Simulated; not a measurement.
The numbers below are computed, except where a source is named.
Species: the francium ion Fr32+. Configuration: [Kr] 4d10 4f9. Level of theory: scalar-relativistic Kohn-Sham, LDA (Slater exchange, VWN5 correlation), spin-polarised, spherical densities, finite nucleus; open shells are filled with parallel spins first (spin-orbit coupling, left out, can overturn this in heavy ions); Fermi nuclear charge, rms radius 5.6951 fm (a radial shooting solver on a logarithmic mesh with Libxc functionals).

Unscreened Slater integrals over Kohn-Sham orbitals (cm^-1). They are taken over the spin-up orbitals.

integral,value
"F0(4f,4f)",560230
"F2(4f,4f)",294630
"F4(4f,4f)",191700
"F6(4f,4f)",140060
"F0(4f,4d)",541980
"F2(4f,4d)",271050
"F4(4f,4d)",176210
"G1(4f,4d)",289600
"G3(4f,4d)",195830
"G5(4f,4d)",142690
"F0(4f,4p)",547640
"F2(4f,4p)",277870
"G2(4f,4p)",228680
"G4(4f,4p)",165350
"F0(4d,4d)",533360
"F2(4d,4d)",272400
"F4(4d,4d)",184600
"F0(4d,4p)",538050
"F2(4d,4p)",276590
"G1(4d,4p)",347110
"G3(4d,4p)",220770
"F0(4p,4p)",544050
"F2(4p,4p)",284120

Derived for the open shells (J is the average intra-shell exchange parameter used in DFT+U). 4f: F4/F2 = 0.651, F6/F2 = 0.475, J = (286 F2 + 195 F4 + 250 F6)/6435 = 24350 cm^-1.

The calculation behind this took 0.22 s on one thread (processor not recorded).
